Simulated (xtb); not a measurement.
C6H16NSi, charge +1, singlet, at a GFN2-xTB geometry (a state made from the parent by changing its charge).

Input for xtb:
```
$ xtb mol.xyz --gfn 2 --chrg 1 --etemp 1000 --json

# file mol.xyz
24

C      1.85016036     0.15275445    -1.53830907
C      1.18570532    -0.66137426    -0.43372708
C      2.17912250    -1.01257269     0.66435086
N      0.00239877     0.07577336     0.07168549
Si     0.07996878     1.20466011     1.30283793
C     -1.25109522    -0.29151950    -0.62876994
C     -1.90047098    -1.46938359     0.08974404
C     -2.22240120     0.87240290    -0.75807994
H      1.14475133     0.39315141    -2.32937202
H      2.66688671    -0.41529485    -1.97393857
H      2.25047107     1.08112412    -1.13669582
H      0.80402941    -1.59490161    -0.85620360
H      1.67101491    -1.43339755     1.52932948
H      2.87244641    -1.76064114     0.28815019
H      2.76665916    -0.14945785     0.96814951
H     -1.10762842     1.94874958     1.66226122
H      1.33828527     1.41594549     1.98548576
H     -0.95651973    -0.60103741    -1.63566481
H     -1.21569363    -2.30920528     0.17205928
H     -2.21202995    -1.17696478     1.09009438
H     -2.77587919    -1.79950592    -0.46169301
H     -2.72451172     1.08418402     0.18309408
H     -2.98948585     0.61312260    -1.48352182
H     -1.71527500     1.76663014    -1.11431718
```

Problem. What does this run give for the HOMO-LUMO gap, partial charges in atom order, total energy (a free energy at this electronic temperature)?

Solution. 
```json
{
 "HOMO-LUMO gap": "2.98 eV",
 "partial_charges_in_atom_order": "C1 -0.13, C2 0.03, C3 -0.14, N4 -0.14, Si5 0.56, C6 0.03, C7 -0.13, C8 -0.14, H9 0.06, H10 0.08, H11 0.05, H12 0.08, H13 0.06, H14 0.09, H15 0.06, H16 0.05, H17 0.05, H18 0.08, H19 0.06, H20 0.05, H21 0.08, H22 0.06, H23 0.09, H24 0.06",
 "total energy (a free energy at this electronic temperature)": "-25.2842 Eh"
}
```
